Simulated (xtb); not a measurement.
xtb input (GFN1-xTB):

```bash
xtb mol.xyz --gfn 1 --sp --chrg 0 --uhf 1
```
mol.xyz:
```
10

C      1.63556815     0.05486500     0.11520225
C      0.46822139    -0.75086968    -0.32285805
C     -0.84603114    -0.30944513     0.29343822
F     -1.13289994     1.00675974    -0.08397059
H      1.52258125     1.11061883     0.31659219
H      2.63304960    -0.35995624     0.09317250
H      0.35432244    -0.70670829    -1.41792552
H      0.61564495    -1.81003933    -0.08488482
H     -0.80191164    -0.32928802     1.38458103
H     -1.67413743    -0.93276586    -0.05049448
```

Output:

```
           -------------------------------------------------
          |                Calculation Setup                |
           -------------------------------------------------

           -------------------------------------------------
          |                 G F N 1 - x T B                 |
           -------------------------------------------------

        Reference                      10.1021/acs.jctc.7b00118
      * Hamiltonian:
        H0-scaling (s, p, d)           1.850000    2.250000    2.000000
        zeta-weighting                 0.000000
      * Dispersion:
        s8                             2.400000
        a1                             0.630000
        a2                             5.000000
        s9                             0.000000
      * Repulsion:
        kExp                           1.500000
        rExp                           1.000000
      * Coulomb:
        alpha                          2.000000
        third order                    atomic
        anisotropic                    false
      * Halogen bond correction:
        rad-scale                      1.300000
        damping                        0.440000

          ...................................................
          :                      SETUP                      :
          :.................................................:
          :  # basis functions                  28          :
          :  # atomic orbitals                  28          :
          :  # shells                           20          :
          :  # electrons                        25          :
          :  # halogen bonds                     0          :
          :  max. iterations                   250          :
          :  Hamiltonian                  GFN1-xTB          :
          :  restarted?                      false          :
          :  GBSA solvation                  false          :
          :  PC potential                    false          :
          :  electronic temp.          300.0000000     K    :
          :  accuracy                    1.0000000          :
          :  -> integral cutoff          0.2500000E+02      :
          :  -> integral neglect         0.1000000E-07      :
          :  -> SCF convergence          0.1000000E-05 Eh   :
          :  -> wf. convergence          0.2000000E-04 e    :
          :  Broyden damping             0.4000000          :
          :  net charge                          0          :
          :  unpaired electrons                  1          :
          ...................................................

 iter      E             dE          RMSdq      gap      omega  full diag
   1    -14.7398031 -0.147398E+02  0.749E+00    5.83       0.0  T
   2    -14.7672640 -0.274609E-01  0.452E+00    5.96       1.0  T
   3    -14.7677449 -0.480916E-03  0.645E-01    6.15       1.0  T
   4    -14.7684127 -0.667823E-03  0.748E-02    6.09       1.0  T
   5    -14.7684404 -0.277080E-04  0.276E-02    6.06       1.1  T
   6    -14.7684460 -0.553553E-05  0.458E-03    6.06       6.9  T
   7    -14.7684461 -0.139134E-06  0.902E-04    6.06      35.1  T
   8    -14.7684461 -0.438848E-08  0.882E-05    6.06     358.4  T
   9    -14.7684461 -0.644480E-10  0.132E-05    6.06    2400.7  T

   *** convergence criteria satisfied after 9 iterations ***

         #    Occupation            Energy/Eh            Energy/eV
      -------------------------------------------------------------
         1        2.0000           -0.8330641             -22.6688
       ...           ...                  ...                  ...
         7        2.0000           -0.5591221             -15.2145
         8        2.0000           -0.5363000             -14.5935
         9        2.0000           -0.5228489             -14.2274
        10        2.0000           -0.5065548             -13.7841
        11        2.0000           -0.4833986             -13.1539
        12        2.0000           -0.4820287             -13.1167
        13        1.0000           -0.3527088              -9.5977 (HOMO)
        14                         -0.1298466              -3.5333 (LUMO)
        15                         -0.1234701              -3.3598
        16                         -0.1066694              -2.9026
        17                         -0.0868749              -2.3640
        18                         -0.0749024              -2.0382
       ...                                ...                  ...
        28                          0.4104436              11.1687
      -------------------------------------------------------------
                  HL-Gap            0.2228622 Eh            6.0644 eV
             Fermi-level           -0.3293232 Eh           -8.9613 eV

 SCC (total)                   0 d,  0 h,  0 min,  0.007 sec
 SCC setup                      ...        0 min,  0.000 sec (  1.630%)
 Dispersion                     ...        0 min,  0.000 sec (  0.926%)
 classical contributions        ...        0 min,  0.000 sec (  0.394%)
 integral evaluation            ...        0 min,  0.002 sec ( 25.338%)
 iterations                     ...        0 min,  0.002 sec ( 27.682%)
 molecular gradient             ...        0 min,  0.003 sec ( 41.071%)
 printout                       ...        0 min,  0.000 sec (  2.782%)

         :::::::::::::::::::::::::::::::::::::::::::::::::::::
         ::                     SUMMARY                     ::
         :::::::::::::::::::::::::::::::::::::::::::::::::::::
         :: total energy             -14.635850925131 Eh    ::
         :: gradient norm              0.025256765627 Eh/a0 ::
         :: HOMO-LUMO gap              6.064388638097 eV    ::
         ::.................................................::
         :: SCC energy               -14.768446109693 Eh    ::
         :: -> electrostatic           0.022650264449 Eh    ::
         :: repulsion energy           0.134958692597 Eh    ::
         :: dispersion energy         -0.002363508035 Eh    ::
         :: halogen bond corr.         0.000000000000 Eh    ::
         :: add. restraining           0.000000000000 Eh    ::
         :: total charge               0.000000000000 e     ::
         :::::::::::::::::::::::::::::::::::::::::::::::::::::

           -------------------------------------------------
          |                Property Printout                |
           -------------------------------------------------

    * Orbital Energies and Occupations

         #    Occupation            Energy/Eh            Energy/eV
      -------------------------------------------------------------
         1        2.0000           -0.8330641             -22.6688
         2        2.0000           -0.6726296             -18.3032
         3        2.0000           -0.6394129             -17.3993
         4        2.0000           -0.6083776             -16.5548
         5        2.0000           -0.5827554             -15.8576
         6        2.0000           -0.5813437             -15.8192
         7        2.0000           -0.5591221             -15.2145
         8        2.0000           -0.5363000             -14.5935
         9        2.0000           -0.5228489             -14.2274
        10        2.0000           -0.5065548             -13.7841
        11        2.0000           -0.4833986             -13.1539
        12        2.0000           -0.4820287             -13.1167
        13        1.0000           -0.3527088              -9.5977 (HOMO)
        14                         -0.1298466              -3.5333 (LUMO)
        15                         -0.1234701              -3.3598
        16                         -0.1066694              -2.9026
        17                         -0.0868749              -2.3640
Note: The following floating-point exceptions are signalling: IEEE_DENORMAL
normal termination of xtb
        18                         -0.0749024              -2.0382
        19                         -0.0536625              -1.4602
        20                         -0.0477189              -1.2985
        21                          0.0960583               2.6139
        22                          0.1418832               3.8608
        23                          0.2252049               6.1281
        24                          0.2720383               7.4025
       ...                                ...                  ...
        28                          0.4104436              11.1687
      -------------------------------------------------------------
                  HL-Gap            0.2228622 Eh            6.0644 eV
             Fermi-level           -0.3293232 Eh           -8.9613 eV

  Mulliken/CM5 charges         n(s)   n(p)   n(d)
     1C    -0.10295 -0.20844   1.067  3.036  0.000
     2C    -0.03865 -0.14302   1.025  3.013  0.000
     3C     0.20197  0.11492   1.030  2.768  0.000
     4F    -0.29364 -0.32285   1.836  5.458  0.000
     5H     0.04652  0.09986   0.953  0.000  0.000
     6H     0.03464  0.08650   0.965  0.000  0.000
     7H     0.05624  0.11087   0.944  0.000  0.000
     8H     0.03468  0.08925   0.965  0.000  0.000
     9H     0.03111  0.08726   0.969  0.000  0.000
    10H     0.03008  0.08566   0.970  0.000  0.000

Wiberg/Mayer (AO) data.
largest (>0.10) Wiberg bond orders for each atom

 ---------------------------------------------------------------------------
     #   Z sym  total        # sym  WBO       # sym  WBO       # sym  WBO
 ---------------------------------------------------------------------------
     1   6 C    3.167 --     2 C    1.088     6 H    0.988     5 H    0.987
     2   6 C    3.997 --     1 C    1.088     3 C    0.996     8 H    0.963
                             7 H    0.931
     3   6 C    3.878 --     2 C    0.996     9 H    0.977    10 H    0.977
                             4 F    0.899
     4   9 F    0.986 --     3 C    0.899
     5   1 H    1.003 --     1 C    0.987
     6   1 H    1.004 --     1 C    0.988
     7   1 H    1.007 --     2 C    0.931
     8   1 H    1.009 --     2 C    0.963
     9   1 H    1.020 --     3 C    0.977
    10   1 H    1.018 --     3 C    0.977
 ---------------------------------------------------------------------------

Topologies differ in total number of bonds
Writing topology from bond orders to xtbtopo.mol

 dipole moment from electron density (au)
     X       Y       Z
   0.1446  -0.9305   0.0878  total (Debye):    2.404

           -------------------------------------------------
          | TOTAL ENERGY              -14.635850925131 Eh   |
          | GRADIENT NORM               0.025256765627 Eh/α |
          | HOMO-LUMO GAP               6.064388638097 eV   |
           -------------------------------------------------

------------------------------------------------------------------------
------------------------------------------------------------------------
 total:
 SCF:
```
